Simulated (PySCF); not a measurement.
## $^{29}$Si chemical shifts

Calculated, not measured (PySCF 2.14.0 with density-fitted response routines): PBE0/pcSseg-1 with gauge-including orbitals, GFN2-xTB geometry. No solvent model, one conformer, no relativistic terms, one averaged value for each set of equivalent atoms.

Shieldings were converted by a linear fit to measured shifts: $^{29}$Si: δ = 279.94 − 0.822σ (rms 8.9 ppm, 72 shifts, 25.8 ppm with the 6 outliers that the fit left out vs TMS, solution or neat liquid). A few per cent of atoms miss by over 2 rms, more outside the fitted compound classes.

Task: Give the $^{29}$Si shifts of `[SiH3]Sc1ccc2sccc2c1`, `COC(=O)O[C@H]([SiH3])C[SiH3]`, `C=CO[Si@@](O)([SiH3])COC`.

Result: 
```
                                                        compound                        environment  δ (ppm)
                                            [SiH3]Sc1ccc2sccc2c1           silicon bonded to S, 3 H    -43.2
  [CH3:1][O:2][C:3](=[O:4])[O:5][C@H:6]([SiH3:7])[CH2:8][SiH3:9]      Si7: silicon bonded to C, 3 H    -62.3
  [CH3:1][O:2][C:3](=[O:4])[O:5][C@H:6]([SiH3:7])[CH2:8][SiH3:9]      Si9: silicon bonded to C, 3 H    -68.6
[CH2:1]=[CH:2][O:3][Si@@:4]([OH:5])([SiH3:6])[CH2:7][O:8][CH3:9]  Si4: silicon bonded to C, 2 O, Si    -17.8
[CH2:1]=[CH:2][O:3][Si@@:4]([OH:5])([SiH3:6])[CH2:7][O:8][CH3:9]     Si6: silicon bonded to Si, 3 H   -110.8
```

Task: Order these by $^{29}$Si shift, lowest first.
A. CSC1=CC(F)=C[SiH2]1
B. C[SiH](C)c1occc1F
C. [SiH3]C([SiH3])Cl

Result: C (-58.8 ppm, silicon bonded to C, 3 H), A (-50.2 ppm, silicon bonded to 2 C, 2 H, in a 5-membered ring), B (-35.6 ppm, silicon bonded to 3 C, H).

Timing: 6 timed runs behind this (PBE0/pcSseg-1 NMR shielding; inputs of 11 to 21 atoms) needed 17 to 99 s of wall time each (median 60 s), on one thread of various Arm Neoverse and Intel Xeon processors (where recorded). Some hosts were shared, so the times are rough.
